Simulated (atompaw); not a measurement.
## Building the PAW (atompaw) potential for Rh (Z = 45) (PBE, scalar-relativistic).

rhodium, PAW, made with atompaw 4.2.0.5 (PBE, scalar-relativistic). Core [Kr], reference 4d8 5s0.75 5p0.25. Waves: 5s (bound): rc 3.00 bohr; 5s channel at 0.4 Ry: rc 3.00 bohr; 5p (bound): rc 3.00 bohr; 5p channel at 3.25 Ry: rc 3.00 bohr; 4d (bound): rc 1.20 bohr; 4d channel at 0.7 Ry: rc 3.00 bohr. Local part: bessel scheme, radius 2.20 bohr. Core correction: smooth core density matched at 1.70 bohr. Augmentation charge: sinc compensation charge, radius 2.85 bohr; PAW radius 3.00 bohr; waves and projectors: custom polynom2 7 10 vanderbiltortho.

All-electron outer shells of the reference configuration (PBE, scalar-relativistic, ld1.x):

| shell | level (eV) | outermost node (bohr) | outermost maximum (bohr) |
| --- | --- | --- | --- |
| 4s | -82.97 | 0.47 | 0.88 |
| 4p | -50.91 | 0.47 | 0.94 |
| 4d | -6.41 | 0.46 | 1.14 |
| 5s | -4.63 | 1.19 | 2.63 |
| 5p | -1.12 | 1.35 | 3.83 |

Task: Does the generator finish with these settings?

Result: Yes, a potential is produced.

Task: Estimate the cutoffs (Ry, on a coarse ladder) from which the occupation-weighted sum of valence levels, in a spherical-Bessel basis at the reference potential, stays within 10 and 1 mRy of its value at 400 Ry.

Result: over 300 Ry and over 300 Ry.

Task: Does the potential have ghost states?

Result: No extra level below or beside the all-electron valence levels (s, p, d, f tested).

Task: Is the overlap operator S = 1 + Σ q|β⟩⟨β| positive definite (Bessel basis up to 400 Ry)?

Result: Yes: its lowest eigenvalue is 0.46 (d channel).

Task: Which valence shell sets the plane-wave cutoff?

Result: 4d: its level needs over 300 Ry to come within 1 mRy, against 6 Ry for 5s.

Time and hardware: the atompaw run behind this took 5.5 s (wall time) on one thread (processor not recorded).
